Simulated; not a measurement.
`CC[SiH2]F` + `[SiH3][C]1=[CH][GeH2]1` → `CC[SiH2][SiH3]` + `F[C]1=[CH][GeH2]1`  (redistribution)

Gas-phase electronic energies from the program, PBE0-D4/def2-TZVP geometries. CBS: MP2 limit from def2 TZ/QZ plus the TZ coupled-cluster correction, frozen cores. This one scheme is used for every species. For Ge outer-core shells are correlated without core-valence functions, which leaves a few kJ/mol of doubt a bond. Scalar relativity is left out up to krypton. One conformer a species, not always the lowest.

```json
{"species": "`CC[SiH2]F`", "CCSD(T)/CBS(def2) energy (Eh)": "-469.26003"}
{"species": "`[SiH3][C]1=[CH][GeH2]1`", "CCSD(T)/CBS(def2) energy (Eh)": "-2444.81509"}
{"species": "`CC[SiH2][SiH3]`", "CCSD(T)/CBS(def2) energy (Eh)": "-660.27614"}
{"species": "`F[C]1=[CH][GeH2]1`", "CCSD(T)/CBS(def2) energy (Eh)": "-2253.70472"}
```

(1) Work out ΔE.

Largest T1 diagnostic among the species: 0.014.

## Answers

(1) ΔE = (-660.27614) + (-2253.70472) − (-469.26003) − (-2444.81509) = 0.09426 Eh = +2.56 eV.

From PBE to PBE0 (25 % exact exchange), in def2-TZVPP and without D4, ΔE moves by +0.14 eV.

Wall times of runs on species here: PBE0-D4/def2-TZVP vibrational analysis (3 runs), 48 s to 3.1 min each. They ran on 2 to 4 threads of various AMD EPYC, Arm Neoverse and Intel Xeon processors, plus one NVIDIA H100 GPU for one of the runs. Shared hosts and GPUs; development build.
